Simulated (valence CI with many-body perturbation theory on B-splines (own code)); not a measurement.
## From CI to CI+MBPT in Cf LXXXIV

Calculated by configuration interaction combined with many-body perturbation theory (CI+MBPT): five valence electrons over a frozen Dirac-Fock core [Ne], radial functions for each j: 9 s, 9 p, 8 d, 6 f, 3 g, 1 h, with the one-electron correlation potential Σ1 (screened to all orders), the two-electron term Σ2, the three-electron term Σ3, Breit, model QED; selected single and double excitations, second order for the rest (own B-spline code, finite nucleus).

The last digits are not significant, and no measured levels were compared; by estimate large intervals hold to a few tenths of a per cent, small ones and those within an open d or f shell to about a per cent. Among the levels kept, up to 620 cm⁻¹ of a level comes from second order outside the variational space, and about a tenth of that is noise between levels of different J, which matters for small intervals.

Each rung adds one term. CI alone is the Dirac-Coulomb CI over the frozen core; QED comes last and gives the full result, which names the levels. Energies are above (3s^2 3p1/2^2 3p3/2) J=3/2 on the same rung, in × 10³ cm⁻¹.

Levels are named by their leading jj configuration (3d3/2^4 stands for four electrons in 3d with j = 3/2), which in mixed levels can hold well under half, so a name can repeat and another be missing. Letters in brackets count levels of one name in rising energy.

```
                             Level  CI alone    + Σ1    + Σ2    + Σ3  + Breit    Full
        (3s^2 3p1/2^2 3d3/2) J=3/2    2710.4  2707.6  2704.5  2702.4   2698.3  2671.3
        (3s^2 3p1/2^2 3d5/2) J=5/2    5312.8  5312.6  5308.0  5304.9   5248.0  5226.5
        (3s^2 3p1/2 3p3/2^2) J=3/2     11534   11538   11541   11541    11412   11416
        (3s^2 3p1/2 3p3/2^2) J=5/2     11670   11673   11676   11676    11535   11538
        (3s^2 3p1/2 3p3/2^2) J=1/2     11837   11841   11843   11843    11718   11722
        (3s 3p1/2^2 3p3/2^2) J=5/2     13819   13820   13821   13822    13771   13682
(3s^2 3p1/2 3p3/2 3d3/2) J=3/2 [a]     14076   14076   14077   14077    13983   13932
        (3s 3p1/2^2 3p3/2^2) J=1/2     14147   14148   14149   14149    14079   14018
(3s^2 3p1/2 3p3/2 3d3/2) J=5/2 [a]     14210   14211   14211   14209    14063   14038
(3s^2 3p1/2 3p3/2 3d3/2) J=1/2 [a]     14248   14249   14249   14248    14136   14094
(3s^2 3p1/2 3p3/2 3d3/2) J=3/2 [b]     14276   14276   14276   14275    14156   14115
    (3s^2 3p1/2 3p3/2 3d3/2) J=7/2     14355   14356   14356   14354    14193   14169
(3s^2 3p1/2 3p3/2 3d3/2) J=5/2 [b]     14722   14723   14718   14715    14577   14550
(3s^2 3p1/2 3p3/2 3d3/2) J=1/2 [b]     14874   14875   14869   14867    14757   14718
(3s^2 3p1/2 3p3/2 3d3/2) J=3/2 [c]     14929   14930   14922   14919    14818   14767
(3s 3p1/2^2 3p3/2 3d3/2) J=5/2 [a]     16488   16486   16485   16484    16436   16315
(3s 3p1/2^2 3p3/2 3d3/2) J=3/2 [a]     16500   16498   16497   16496    16454   16334
(3s 3p1/2^2 3p3/2 3d3/2) J=1/2 [a]     16529   16526   16525   16524    16494   16372
(3s^2 3p1/2 3p3/2 3d5/2) J=7/2 [a]     16635   16639   16640   16638    16451   16433
    (3s 3p1/2^2 3p3/2 3d3/2) J=7/2     16634   16632   16630   16629    16570   16448
    (3s^2 3p1/2 3p3/2 3d5/2) J=9/2     16797   16800   16801   16799    16588   16570
(3s^2 3p1/2 3p3/2 3d5/2) J=3/2 [a]     16796   16799   16798   16796    16613   16595
(3s 3p1/2^2 3p3/2 3d3/2) J=3/2 [b]     16798   16796   16792   16790    16731   16623
(3s^2 3p1/2 3p3/2 3d5/2) J=5/2 [a]     16848   16851   16851   16848    16653   16634
        (3s^2 3p1/2 3d3/2^2) J=5/2     16859   16856   16854   16851    16742   16664
(3s 3p1/2^2 3p3/2 3d3/2) J=1/2 [b]     16946   16944   16940   16938    16886   16780
(3s^2 3p1/2 3p3/2 3d5/2) J=5/2 [b]     17020   17024   17020   17016    16833   16813
(3s^2 3p1/2 3p3/2 3d5/2) J=7/2 [b]     17083   17087   17084   17080    16877   16858
(3s^2 3p1/2 3p3/2 3d5/2) J=3/2 [b]     17166   17169   17167   17163    16981   16962
(3s 3p1/2^2 3p3/2 3d3/2) J=5/2 [b]     17166   17164   17158   17155    17066   16969
    (3s^2 3p1/2 3p3/2 3d5/2) J=1/2     17188   17191   17189   17185    17012   16993
```

How does the ionisation energy move along the ladder, and which term matters most?

CI alone 11841, + Σ1 11842, + Σ2 11843, + Σ3 11842, + Breit 11829, + QED 11827 eV. The largest step is Breit, -13 eV. NIST lists 11820 ± 190 eV (theoretical).

The calculation behind this took 2.8 min on one thread of Arm Neoverse V1. The host was shared with other jobs.
